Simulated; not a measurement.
Cn I, configuration [Rn] 5f14 6d10 7s2 (a chosen configuration; the ground configuration is not known).

Calculated with a radial shooting solver on a logarithmic mesh with Libxc functionals: scalar-relativistic Kohn-Sham, exchange-only B88, spin-polarised, spherical densities, finite nucleus; Fermi nuclear charge, rms radius 6.07 fm (estimated from 0.836 A^(1/3) + 0.57 fm).

Energy parts (hartree):
| part | energy |
|---|---|
| total | -46904.4500 |
| kinetic | 62074.3405 |
| electron-nucleus | -125017.0680 |
| Hartree | 16716.2241 |
| exchange | -677.9466 |

Orbitals (lengths in bohr, moments of r in powers of bohr; <r^-3> diverges for s and p1/2; r(90%) holds 90 % of the orbital's charge):
| orbital | occ. | eigenvalue (hartree) | r(90%) | <r^-3> |
|---|---|---|---|---|
| 1s | 2 | -7061.718 | 0.0187 | - |
| 2s | 2 | -1437.312 | 0.0652 | - |
| 2p | 6 | -1080.049 | 0.0684 | 116200 |
| 3s | 2 | -384.9081 | 0.159 | - |
| 3p | 6 | -289.6016 | 0.176 | 30570 |
| 3d | 10 | -231.6674 | 0.167 | 2682 |
| 4s | 2 | -109.6471 | 0.328 | - |
| 4p | 6 | -78.81291 | 0.371 | 8872 |
| 4d | 10 | -56.77532 | 0.392 | 734.0 |
| 4f | 14 | -36.31165 | 0.384 | 172.2 |
| 5s | 2 | -28.21612 | 0.637 | - |
| 5p | 6 | -17.95877 | 0.742 | 2533 |
| 5d | 10 | -9.94502 | 0.852 | 184.8 |
| 6s | 2 | -4.94551 | 1.30 | - |
| 5f | 14 | -2.62239 | 1.07 | 31.39 |
| 6p | 6 | -2.20787 | 1.66 | 500.3 |
| 7s | 2 | -0.30785 | 3.69 | - |
| 6d | 10 | -0.25957 | 2.71 | 19.25 |

The highest occupied level is 6d at -7.063 eV. The electron density at the nucleus is 4.056e+07 e/bohr^3 (large components only). Summed over all electrons, <r^2> = 79.10 bohr^2, which gives a Langevin (diamagnetic) susceptibility term of -62.6 x 10^-6 cm^3/mol. The density falls to 0.001 e/bohr^3 at r = 4.34 bohr.

The run behind this took 0.38 s of wall time on one thread (processor not recorded).
